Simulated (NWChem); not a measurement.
BH2OCl2F; SMILES of its parts ClB(Cl)F.O

```xyz
7

B      0.2230     0.0397     0.1830
F      1.1126     0.0326     1.2024
Cl    -0.6757     1.5758    -0.0458
Cl    -0.7559    -1.4971     0.0304
O      1.2441    -0.0979    -1.1475
H      1.1021    -1.0004    -1.4812
H      2.1541    -0.0462    -0.8132
```
Atoms are numbered in this order, from 1.

All runs use the structure optimised with PBE0/def2-SVP.

### Question
List the 4 lowest vertical singlet excitations from Hartree-Fock/def2-SVP, CIS (NWChem).

### Answer
```json
[
 {"state": "S1", "energy (eV)": "10.32", "oscillator strength": "0.015", "leading excitation (squared amplitude)": "HOMO → LUMO (0.76)"},
 {"state": "S2", "energy (eV)": "10.59", "oscillator strength": "0.054", "leading excitation (squared amplitude)": "HOMO−1 → LUMO (0.45)"},
 {"state": "S3", "energy (eV)": "11.11", "oscillator strength": "0.112", "leading excitation (squared amplitude)": "HOMO−3 → LUMO (0.45)"},
 {"state": "S4", "energy (eV)": "11.22", "oscillator strength": "0.025", "leading excitation (squared amplitude)": "HOMO−2 → LUMO (0.42)"}
]
```
